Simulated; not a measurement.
All-electron atom: Os LXVI in [Ne] 3p1 (not the ground configuration). Method: scalar-relativistic Kohn-Sham, SOGGA, spin-polarised, spherical densities, point nucleus; open shells are filled with parallel spins first (spin-orbit coupling, left out, can overturn this in heavy ions); computed with a radial shooting solver on a logarithmic mesh with Libxc functionals.

Normalised radial functions P(r) = r R(r), r in bohr:

r,1s up,2s up,3s up
0.00156,2.6749,0.9870,0.5138
0.002148,3.3386,1.2227,0.6357
0.002982,4.1174,1.4899,0.7729
0.004107,4.9345,1.7517,0.9055
0.005656,5.7274,1.9680,1.0111
0.007788,6.3612,2.0601,1.0463
0.01073,6.6499,1.9139,0.9485
0.01489,6.3819,1.3756,0.6340
0.0205,5.4572,0.3686,0.0691
0.02824,3.9835,-1.0710,-0.6996
0.03889,2.3402,-2.6276,-1.4249
0.05355,1.0205,-3.7010,-1.6328
0.07375,0.2956,-3.7039,-0.8427
0.1024,0.0463,-2.5867,0.9171
0.141,0.0035,-1.1887,2.4715
0.1942,0.0001,-0.3145,2.5729
0.2674,0.0000,-0.0395,1.3936
0.3682,0.0000,-0.0018,0.3615
0.5111,0.0000,0.0000,0.0339

1s up: eigenvalue -79604 eV, 0 radial nodes, <r> = 0.0177 bohr, 90 % of the charge inside 0.0323 bohr. 2s up: eigenvalue -18295.1 eV, 1 radial node at r = 0.0224 bohr, <r> = 0.0738 bohr, 90 % of the charge inside 0.114 bohr. 3s up (empty): eigenvalue -7570.7 eV, 2 radial nodes at r = 0.0212, 0.0875 bohr, <r> = 0.177 bohr, 90 % of the charge inside 0.256 bohr.

The run behind this took 0.15 s (wall time) on one thread (processor not recorded).
